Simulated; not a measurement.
Cost and result up the ladder for (HMg-mu-Me)2 (C2H8Mg2) (12 atoms). Charge 0, multiplicity 1. Geometry: PBE0-D4/def2-SVP.

```xyz
12

Mg    0.088   -0.052    1.368
H     0.139   -0.149    3.069
C    -1.788   -0.048    0.123
Mg   -0.088    0.044   -1.368
H    -0.137    0.070   -3.072
C     1.788    0.063   -0.122
H    -2.177   -1.008    0.516
H    -2.369    0.102   -0.809
H    -2.202    0.731    0.793
H     2.229   -0.841   -0.585
H     2.361    0.176    0.819
H     2.155    0.913   -0.732
```

The program on 4 threads of Intel Xeon on a shared host. Times are rough, and most runs start from the orbitals of an earlier one. ωB97X-V/def2-TZVP serves as the yardstick here, not as an exact answer. Differences are given only for rows in sets of like size (and for xTB, whose basis is part of the method), since another set adds its own error. Binding counts from free atoms at the same level (Mg singlet, H doublet, C triplet; other spins of the atoms weren't run), without zero-point energy or a counterpoise term.

B3LYP takes the VWN-RPA correlation. HSE06 is defined as in plane-wave codes, on full-range PBE exchange. Correlated methods freeze 4 core orbitals; core or outer-core shells of Mg are correlated, in sets that lack core-valence functions.

Correlated methods converge slowly with the basis.

```csv
level,functions,wall time,binding energy per atom (eV),difference from ωB97X-V/def2-TZVP (eV)
HF/STO-3G,36,0.45 s,3.41,–
HF/6-31G,60,0.81 s,2.20,–
PBE-D4/def2-SVP,104,1.9 s,3.04,–
B3LYP-D4/6-31G,60,2.1 s,2.97,–
HF/def2-TZVP,174,2.4 s,2.28,-0.76
PBE0-D4/def2-SVP,104,2.6 s,3.02,–
revPBE-D4/def2-TZVP,174,3.2 s,2.99,-0.05
PBE-D4/def2-TZVP,174,3.2 s,3.03,-0.01
HSE06-D4/def2-TZVP,174,4.2 s,3.01,-0.02
PBE0-D4/def2-TZVP,174,4.3 s,3.01,-0.02
r2SCAN-D4/def2-TZVP,174,5.5 s,3.06,0.02
r2SCANh-D4/def2-TZVP,174,6.5 s,3.05,0.01
ωB97X-V/def2-TZVP (with forces),174,16 s,3.04,0.00
CCSD(T)/def2-TZVP,174,75 s,2.91,-0.13
```
